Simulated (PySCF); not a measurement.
Ga(H)3(OH2) (GaH5O), SMILES O.[GaH3] (of its parts, which are bonded in the computed structure), neutral, multiplicity 1. Atoms are numbered in the order given.

```xyz
7

Ga    -0.5114    -0.0061     0.0000
H     -0.5732    -0.8161     1.3560
H     -0.5732    -0.8161    -1.3560
H     -0.8566     1.5261     0.0000
O      1.7164     0.1214     0.0000
H      2.0628    -0.3374     0.7752
H      2.0628    -0.3374    -0.7752
```
Charge 0, spin multiplicity 1.

Geometry optimised at B3LYP-D3(BJ)/def2-TZVP.

The numbers are results of PySCF with PBE0/pcSseg-2, not measurements.

GIAO shieldings, no solvent; atoms alike by connectivity are averaged. δ = σ(ref) − σ: ¹H against TMS (σ = 31.54 ppm); ¹⁷O against H2O (σ = 327.8 ppm), references at their B3LYP-D3(BJ)/def2-TZVP geometries, non-relativistic.

```csv
nucleus,atoms,count,δ (ppm)
¹H,"H2, H3, H4",3,5.28
¹H,"H6, H7",2,2.33
¹⁷O,O5,1,7.9
```
